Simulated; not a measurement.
CH2BFTe (`FB1C[Te]1`). The species carries charge 0 and has multiplicity 1. Te: def2 effective core potential.

Cartesian coordinates in Å:
```
F 1.8071 -0.0209 1.1015
B 0.6032 -0.1591 0.6176
C -0.2626 0.2473 -0.5614
Te -1.2650 -1.0525 0.9827
H -0.1742 -0.2507 -1.5225
H -0.7084 1.2359 -0.6178
```

(1) What are the harmonic wavenumbers in cm⁻¹ at PBE0-D4/def2-TZVP (finite differences of forces, unscaled)? (Best estimate.)

(2) Is this a minimum?

(3) Give the ideal-gas thermochemistry at 298.15 K and 1 bar (rigid rotor, harmonic oscillator; point group Cs, symmetry number 1).

Answers

(1) The program gave: 272, 320, 423, 554, 748, 841, 860, 957, 1400, 1513, 3131, 3212.

(2) Yes, all 12 modes are real.

(3) Zero-point energy 85.1 kJ/mol; H(298) − E = 99.3 kJ/mol; entropy 304.0 J/(mol·K), of which translation 173.0, rotation 109.8, vibration 21.1; G(298) − E = 8.6 kJ/mol.

Wall times of runs on this molecule (6 atoms): PBE0-D4/def2-TZVP relaxation, 25 s; PBE0-D4/def2-TZVP vibrational analysis, 82 s. They ran on 2 threads of Arm Neoverse V1. The hosts were shared, so the times are rough. The program was a development build.
